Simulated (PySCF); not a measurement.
`C#CCP(=C)(C)C` in a uniform electric field

C₆H₁₁P.
Structure used (GFN2-xTB), in Å, numbered top down from 1:
```xyz
18
C6H11P angstrom
C      2.884    0.934   -0.349
C      2.011    0.171   -0.652
C      0.932   -0.718   -0.980
P     -0.686   -0.349   -0.027
C     -2.200   -1.120   -0.084
C     -0.902    1.415   -0.430
C     -0.066   -0.386    1.686
H      3.660    1.593   -0.096
H      1.204   -1.754   -0.749
H      0.692   -0.654   -2.047
H     -2.139   -2.155    0.244
H     -2.662   -1.041   -1.065
H     -1.687    1.810    0.212
H     -1.216    1.508   -1.469
H      0.029    1.958   -0.281
H      0.151   -1.416    1.965
H      0.838    0.215    1.780
H     -0.854   -0.004    2.332
```

Level: CAM-B3LYP/def2-SVPD (PySCF); nuclei fixed, core orbitals frozen in the response. Permanent dipole (2.431, 0.981, -0.129) D (1 au = 2.5417 D). Static polarisability (au):

```
x   127.14  16.72  -2.93
y    16.72  91.52  -0.08
z    -2.93  -0.08  84.91
```

Only the terms in μ and α are kept: μ(F) = μ + αF and ΔE = −μ·F − ½ F·αF.

Problem. Apply 0.001 au along ±x, ±y and ±z in turn. Tabulate induced and total dipoles and both energy terms.

Solution. 
| field along | induced x (D) | induced y (D) | induced z (D) | total size (D) | −μ·F (kJ/mol) | −½F·αF (kJ/mol) |
| --- | --- | --- | --- | --- | --- | --- |
| +x | 0.323 | 0.042 | -0.007 | 2.941 | -2.511 | -0.167 |
| −x | -0.323 | -0.042 | 0.007 | 2.311 | +2.511 | -0.167 |
| +y | 0.042 | 0.233 | 0.000 | 2.758 | -1.013 | -0.120 |
| −y | -0.042 | -0.233 | 0.000 | 2.506 | +1.013 | -0.120 |
| +z | -0.007 | 0.000 | 0.216 | 2.616 | +0.133 | -0.111 |
| −z | 0.007 | 0.000 | -0.216 | 2.651 | -0.133 | -0.111 |

Problem. For the field (-0.0005, 0.0006, -0.0002) au, what is the induced dipole, and what angle does it make with the field?

Solution. αF = (-0.135, 0.118, -0.040) D, at 8.8° to the field. The polarisability along this direction, F·αF/F², is 88.51 au, against a mean of 101.19 au.

Problem. Which field along μ doubles the dipole in that direction (linear response)?

Solution. The polarisability along the dipole is 133.91 au, so F = 1.0326 au / 133.91 au = 0.0077 au = 0.40 V/Å; higher-order terms are ignored.

Problem. What field makes μF equal to kT at 200 K?

Solution. kT = 0.6334 × 10⁻³ Eh, so F = 0.000613 au = 3.15 MV/cm.

Problem. A unit point charge sits 20 Å away. Estimate the induction energy −αe²/2R⁴ with the mean polarisability, treating the molecule as a point.

Solution. R = 37.79 bohr, so the energy is −101.2/(2 × 37.79⁴) Eh = -0.0651 kJ/mol. The charge–dipole term at its most favourable orientation, −μe/R², is -1.9 kJ/mol.

Geometry: GFN2-xTB, one conformer, isolated molecule.

Run time: the TDDFT CAM-B3LYP/def2-SVPD run behind this (18 atoms in its input) needed 2 min of wall time on one thread (processor not recorded).
